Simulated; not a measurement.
C4H8N2Pd⁺, that is trans-PdH2(CNMe)2 with one electron fewer: single points at one geometry.

```yaml
crystal:
  periodic: [false, false, false]
  atoms:
    - {symbol: Pd, position_ang: [-0.000683, -0.000001, 0.000504]}
    - {symbol: H, position_ang: [1.643837, 0.004250, 0.021190]}
    - {symbol: C, position_ang: [-0.006278, 1.926837, -0.000293]}
    - {symbol: N, position_ang: [-0.009876, 3.109404, -0.001197]}
    - {symbol: C, position_ang: [-0.015711, 4.516307, -0.006272]}
    - {symbol: H, position_ang: [0.816268, 4.906903, -0.628139]}
    - {symbol: H, position_ang: [0.109372, 4.903271, 1.025997]}
    - {symbol: H, position_ang: [-0.973846, 4.902744, -0.411631]}
    - {symbol: H, position_ang: [-1.645213, -0.004255, -0.020221]}
    - {symbol: C, position_ang: [0.005095, -1.926840, 0.000994]}
    - {symbol: N, position_ang: [0.008935, -3.109407, 0.001421]}
    - {symbol: C, position_ang: [0.015898, -4.516310, 0.005958]}
    - {symbol: H, position_ang: [-0.018385, -4.902367, -1.033628]}
    - {symbol: H, position_ang: [-0.865793, -4.909213, 0.553482]}
    - {symbol: H, position_ang: [0.936381, -4.901322, 0.491855]}
basis:
  gaussian: {orbitals: def2-TZVP}
total_charge: 1
magnetization: {spin_polarized: true, initial_magnetization: 1}
hamiltonian: {xc: pbe0, dispersion: d4}
scf: {omitted_lower_state_checks: [starts]}
output: {orbitals: {seedname: orbitals}}
```

The file start.molden holds the orbitals of an earlier run on this structure, at another level or in another basis.

```sh
$ dft run in.yaml --threads 4 --pin off --events-out ev --progress --plain --max-ram 8704MiB
```

Shortened log:

```
Functional definition: PBE0
1787 factors; their error is unknown
mean field evaluation 1: about -10708.4152 eV, gradient 6.0e1 eV
mean field evaluation 2: about -10675.1132 eV, gradient 1.2e2 eV
mean field evaluation 4: about -10722.6362 eV, gradient 1.3e1 eV
mean field evaluation 8: about -10723.3040 eV, gradient 2.7e-1 eV
mean field evaluation 16: about -10723.3647 eV, gradient 1.0e-3 eV
mean field -10723.36474323 eV, -394.0763857561 hartree, gradient 3.6e-5 eV, S^2 0.788022; 0 other end points of the search recorded, 0 dependent functions left out
reference -10723.36479169 eV, -394.0763875368 hartree; 32, 31 occupied and 242, 243 virtual orbitals, 1787 factors
Total energy: -10723.60352522 eV, -394.0851608321 hartree
Checks for a lower state left out: starts
```

It took 16 s on 4 threads of Intel Xeon Platinum 8259CL on a shared host, peak host memory 1.1 GiB.

The first input with `gaussian: {orbitals: def2-TZVP, initial_orbitals: start.molden}`, `hamiltonian: {xc: pbe, dispersion: d4}` (abridged; 7.5 s):

```
Functional definition: PBE
mean field -10724.31684112 eV, -394.1113747080 hartree, gradient 9.8e-6 eV, S^2 0.766072
Total energy: -10724.59799735 eV, -394.1217070089 hartree
Checks for a lower state left out: starts
```

The first input with `gaussian: {orbitals: def2-TZVP, initial_orbitals: start.molden}`, `hamiltonian: {xc: r2scan, dispersion: d4}` (abridged; 13 s):

```
Functional definition: r2SCAN
mean field -10729.76535514 eV, -394.3116039053 hartree, gradient 1.9e-5 eV, S^2 0.781348
Total energy: -10729.83846253 eV, -394.3142905522 hartree
Checks for a lower state left out: starts
```

Geometry: PBE-D4/def2-SVP, that of the neutral singlet.

In the def2 sets Pd takes a core potential; there is no spin–orbit coupling.
